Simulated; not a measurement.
A geometry optimisation was started from the structure below. Sn2(CH3)2, start arrangement: two intended bridges, folded.

```xyz
10

Sn    -0.6313    -0.8276    -1.3900
Sn    -0.6313    -0.8276     1.3900
C      1.2287    -0.8276     0.0000
H      1.5925    -0.8276     1.0275
H      1.5925    -1.7174    -0.5137
H      1.5925     0.0623    -0.5137
C     -1.1149     0.9766     0.0000
H     -1.2095     1.3296    -1.0275
H     -2.0727     1.0982     0.5137
H     -0.3464     1.5609     0.5137
```
Charge 0, spin multiplicity 1.

Level of theory: B3LYP (VWN5)-D3(BJ)/def2-TZVP with def2 ECPs, restricted.

After 8 energy evaluations the energy has fallen by 93.3 kJ/mol and the atoms rearrange to a network that is three-dimensional, 9 bonds (2 C with 4 neighbours, 2 Sn with 2 neighbours). Against the start: No longer counted as bonds: Sn1–C7 (2.33 → 2.90 Å), Sn2–C3 (2.32 → 2.90 Å). The end point (C2): minimum.

Final geometry:
```xyz
10

Sn    -0.6088    -1.2419    -1.3656
Sn    -1.0434    -0.9075     1.3658
C      1.3690    -0.8792    -0.2413
H      1.4340    -0.7430     0.8514
H      1.9844    -1.7468    -0.4852
H      1.7979     0.0163    -0.6895
C     -1.2016     1.0969     0.2412
H     -1.0868     1.1946    -0.8515
H     -2.1982     1.4686     0.4853
H     -0.4464     1.7416     0.6893
```

Spin–orbit coupling is left out, which matters for heavy atoms. Bonds are judged by distance (1.2 times the sum of covalent radii, 1.32 for bridging hydrogen, 1.5 where pieces are held stiffly; atoms across a flat four-ring of two O, N, S or halogen bridges, and doubly bridged s-block atoms, are not joined).

The first relaxation and Hessian took about 8 core-minutes (a rough figure).
